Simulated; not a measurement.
C24H30⁻, a nanocrystal cut from hexagonal diamond. Total charge -1; doublet. Geometry PBE-D4/def2-SVP, that of the neutral singlet; atoms count from 1.

```xyz
54

C    -0.3291   -1.0534    2.6838
C    -0.2780    0.3769    3.2858
C    -0.2338   -2.4578    0.5328
C    -1.4059   -2.5891   -0.4562
C    -0.1832   -1.0101    1.1538
C    -1.3134   -0.1265    0.5657
C    -0.0962    1.4108    2.1659
C    -1.2624    1.3200    1.1677
C    -1.2292   -1.5460   -1.5742
C    -1.1910   -0.0870   -0.9793
C    -2.3278    0.7780   -1.5481
C    -1.1077    2.3373    0.0250
C    -2.2819    2.2125   -0.9557
C     1.0677   -2.7744   -0.2257
C     1.1537   -0.3113    0.7957
C     1.2072    1.1350    1.3978
C     1.2556   -1.7321   -1.3426
C     0.0768   -1.8665   -2.3233
C     1.3246   -0.2755   -0.7448
C     0.1653    0.5940   -1.2961
C     1.4170    2.1483    0.2603
C     0.2178    2.0412   -0.6962
C     2.6617    0.4042   -1.0828
C     2.7199    1.8379   -0.4897
H    -1.2854   -1.5594    2.9368
H     0.4787   -1.6918    3.1014
H    -1.2081    0.6027    3.8482
H     0.5560    0.4704    4.0124
H    -0.3655   -3.1899    1.3578
H    -2.3803   -2.4660    0.0572
H    -1.4152   -3.6105   -0.8938
H    -2.2898   -0.5797    0.8309
H    -0.0598    2.4346    2.5984
H    -2.2118    1.5285    1.7066
H    -2.0841   -1.6158   -2.2801
H    -3.2980    0.2845   -1.3249
H    -2.2394    0.8001   -2.6555
H    -1.0757    3.3651    0.4481
H    -3.2290    2.4530   -0.4288
H    -2.1719    2.9692   -1.7604
H     1.0063   -3.7919   -0.6681
H     1.9384   -2.7895    0.4598
H     1.9869   -0.9000    1.2296
H     2.0616    1.2085    2.1048
H     2.2058   -1.9371   -1.8802
H     0.0363   -2.9030   -2.7219
H     0.2083   -1.2043   -3.2022
H     0.2736    0.6695   -2.3969
H     1.4600    3.1752    0.6845
H     0.3495    2.7767   -1.5190
H     3.4905   -0.2240   -0.6915
H     2.7829    0.4236   -2.1872
H     3.5791    1.9437    0.2052
H     2.8722    2.5913   -1.2907
```

Single mean-field runs in def2-TZVP are fitted with def2-universal-jkfit. The highest occupied level of the charge -1 doublet lies above zero (up to 2.58 eV). By energy differences it is unbound by 1.49 eV (vertical, to the charge 0 singlet, at PBE0-D4/def2-TZVP) and held by the finite basis.

Estimate the Mulliken populations of the heavy atoms from the PBE0/def2-TZVP orbitals of the program.


| atom | charge (e) | spin (α − β) |
| --- | --- | --- |
| C1 | -0.10 | -0.12 |
| C2 | -0.06 | -0.11 |
| C3 | 0.03 | -0.10 |
| C4 | -0.06 | -0.10 |
| C5 | 0.32 | 0.11 |
| C6 | -0.48 | 0.01 |
| C7 | 0.04 | 0.03 |
| C8 | 0.24 | -0.31 |
| C9 | 0.03 | -0.10 |
| C10 | 0.32 | 0.11 |
| C11 | -0.10 | -0.12 |
| C12 | 0.04 | 0.03 |
| C13 | -0.06 | -0.11 |
| C14 | -0.06 | -0.10 |
| C15 | -0.48 | 0.01 |
| C16 | 0.24 | -0.31 |
| C17 | 0.03 | -0.10 |
| C18 | -0.06 | -0.10 |
| C19 | 0.32 | 0.11 |
| C20 | -0.48 | 0.01 |
| C21 | 0.04 | 0.03 |
| C22 | 0.24 | -0.31 |
| C23 | -0.10 | -0.12 |
| C24 | -0.06 | -0.11 |
Mulliken values and Mayer orders depend strongly on the basis.

Where does the spin sit?

Summed by element: C -1.72, H 2.72, of 1 unpaired in all. Largest on single atoms: C22 -0.31, C16 -0.31, C8 -0.31.

And the Mayer bond orders between bonded heavy atoms (over 0.3)?

C1–C2 1.17 (1.55 Å); C1–C5 0.84 (1.54 Å); C2–C7 1.00 (1.53 Å); C3–C4 1.12 (1.54 Å); C3–C5 1.00 (1.58 Å); C3–C14 1.12 (1.54 Å); C4–C9 1.12 (1.54 Å); C5–C6 1.02 (1.55 Å); C5–C15 1.02 (1.55 Å); C6–C8 1.13 (1.57 Å); C6–C10 1.02 (1.55 Å); C7–C8 1.01 (1.54 Å); C7–C16 1.01 (1.54 Å); C8–C12 1.01 (1.54 Å); C9–C10 1.00 (1.58 Å); C9–C18 1.12 (1.54 Å); C10–C11 0.84 (1.54 Å); C10–C20 1.02 (1.55 Å); C11–C13 1.17 (1.55 Å); C12–C13 1.00 (1.53 Å); C12–C22 1.01 (1.54 Å); C14–C17 1.12 (1.54 Å); C15–C16 1.13 (1.57 Å); C15–C19 1.02 (1.55 Å); C16–C21 1.01 (1.54 Å); C17–C18 1.12 (1.54 Å); C17–C19 1.00 (1.58 Å); C19–C20 1.02 (1.55 Å); C19–C23 0.84 (1.54 Å); C20–C22 1.13 (1.57 Å); C21–C22 1.01 (1.54 Å); C21–C24 1.00 (1.53 Å); C23–C24 1.17 (1.55 Å).
